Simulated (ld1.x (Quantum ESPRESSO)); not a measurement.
u(r) = r·R(r): atom against pseudo-atom (Po (Z = 84))

Columns: radius, all-electron u(r) and pseudo u(r) of the 6s shell (level -17.45 eV) of polonium in the configuration [Xe] 4f14 5d10 6s1.75 6p4.25; LDA (PZ), scalar-relativistic, TM scheme, ld1.x (Quantum ESPRESSO) 7.5.

| r (bohr) | all-electron | pseudo |
| --- | --- | --- |
| 0.108 | 0.1793 | -0.0219 |
| 0.215 | -0.1243 | -0.0446 |
| 0.322 | -0.2576 | -0.0695 |
| 0.430 | 0.0352 | -0.0979 |
| 0.538 | 0.3227 | -0.1310 |
| 0.645 | 0.4255 | -0.1700 |
| 0.752 | 0.3589 | -0.2170 |
| 0.860 | 0.1874 | -0.2742 |
| 0.968 | -0.0251 | -0.3426 |
| 1.075 | -0.2336 | -0.4214 |
| 1.182 | -0.4167 | -0.5090 |
| 1.290 | -0.5658 | -0.6005 |
| 1.398 | -0.6770 | -0.6857 |
| 1.505 | -0.7527 | -0.7536 |
| 1.612 | -0.7983 | -0.7983 |
| 1.720 | -0.8194 | -0.8194 |
| 1.828 | -0.8204 | -0.8204 |
| 1.935 | -0.8063 | -0.8063 |
| 2.042 | -0.7810 | -0.7810 |
| 2.150 | -0.7474 | -0.7474 |
| 2.258 | -0.7084 | -0.7084 |
| 2.365 | -0.6665 | -0.6665 |
| 2.472 | -0.6231 | -0.6231 |
| 2.580 | -0.5788 | -0.5788 |
| 2.688 | -0.5352 | -0.5352 |
| 2.795 | -0.4932 | -0.4932 |

(1) How many radial nodes do the two functions have?

(2) At about which radius was the pseudo-wave matched?

(3) Is the pseudo-wave norm-conserving?

Results:

(1) The all-electron 6s function has n − l − 1 = 5 (the table is too coarse to show those close to the nucleus); the pseudo-wave has 0, since the states of the same l below it are removed with the core.

(2) 1.70 bohr, where the columns begin to agree (steps of 0.11 bohr).

(3) Yes: the TM scheme keeps the norm inside the radius equal to the all-electron one, which fixes the energy derivative of the logarithmic derivative at the level.

Time and hardware: the calculation behind this took 1.9 s of wall time on one thread (processor not recorded).
